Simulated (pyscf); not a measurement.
A first-order saddle from PySCF, ωB97X-D3(BJ)/def2-SVP:

```xyz
8

In     0.5277     0.9289     0.2039
Cl     2.2094     2.0998    -0.9093
O     -0.0046    -0.9501    -0.5004
Si    -1.2874    -0.4896     1.2990
H      0.1143    -1.6664    -1.1356
H     -0.7233    -1.7221     1.9061
H     -2.4562    -0.6690     0.4004
H     -1.8295     0.2891     2.4675
```
Charge 0, spin multiplicity 1.

Surface: singlet, charge 0. Lowest wavenumbers (cm⁻¹): 219i, 42, 106, 192, 217.

Q: Name the species on either side of this saddle.

A: Cl–In [singlet] + silanol (HO–SiH₃) ⇌ HO–In(SiH₃)–Cl, an insertion read from left to right: O–Si broken and In–O, In–Si formed. At ωB97M-D3(BJ)/def2-TZVP it lies +42.1 kcal/mol from the left side and +18.4 kcal/mol from the right (each side as separated species at the lowest structures found; that of HO–In(SiH₃)–Cl keeps one soft imaginary mode, 26i cm⁻¹, so it is not a strict minimum). On the reactant side the descent ends in a bound adduct, 11.8 kcal/mol under the separated species and 47.4 kcal/mol under the saddle at ωB97X-D3(BJ)/def2-TZVP. At ωB97X-D3(BJ)/def2-TZVP the barrier from the zero used here is 35.6 kcal/mol. One saddle was located; it need not be the lowest between these sides. Elements past Kr carry the def2 core potentials, without spin-orbit coupling.
